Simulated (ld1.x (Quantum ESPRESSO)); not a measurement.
## strontium (Sr): TM pseudisation with PBE, scalar-relativistic reference atom.

ld1.x (Quantum ESPRESSO) 7.5 input, shortened:

```
&input
   title='Sr', zed=38., rel=1, dft='PBE', iswitch=3,
   config='[Kr] 4d0 5s2 5p0'
 /
 &inputp
   pseudotype=2, tm=.true., lloc=1,
   nlcc=.true.
 /
3
5S  1  0   2.00   0.00  3.80  3.80  0.0
4D  3  2   0.00   0.00  3.00  3.00  0.0
5P  2  1   0.00   0.00  3.05  3.05  0.0
 &test
   configts(1)='4d0 5s2 5p0'
 /
```

All-electron outer shells of the reference configuration (PBE, scalar-relativistic, ld1.x):

| shell | level (eV) | outermost node (bohr) | outermost maximum (bohr) |
| --- | --- | --- | --- |
| 4s | -40.90 | 0.59 | 1.19 |
| 4p | -22.82 | 0.61 | 1.33 |
| 5s | -3.53 | 1.65 | 3.72 |
| 5p | -1.28 | 1.96 | 4.83 |
| 4d | -1.28 | 0.65 | 2.12 |

Question: Estimate the cutoffs (Ry, on a coarse ladder) from which the occupation-weighted sum of valence levels, in a spherical-Bessel basis at the reference potential, stays within 10 and 1 mRy of its value at 400 Ry.

Answer: 6 Ry and 8 Ry. The cutoffs count occupied waves only; the empty 4d level needs 15 Ry at the loose tolerance.

Question: Does the potential have ghost states?

Answer: Ghost state, extra bound levels that the all-electron valence spectrum of the same l lacks: s at -62.7 eV. A true bound ghost makes a file unfit for plane-wave use. The logarithmic derivative shows an extra or strongly shifted pseudo pole above the reference energy (p near 1.90 Ry).

Question: Tests: 4d0 5s1 5p0; 4d0 5s1.5 5p0; 4d0 5s1 5p1; 4d0 5s0 5p2; 4d1 5s1 5p0; 4d0.5 5s1.5 5p0; 4d1 5s0 5p0. Which has the largest error in its energy relative to the reference configuration, and how large is it?

Answer: 4d0 5s0 5p2, with +19 meV (all-electron minus pseudo) on +4.71 eV.

Cost: the calculation behind this needed 1.6 s (wall time) on one thread (processor not recorded).
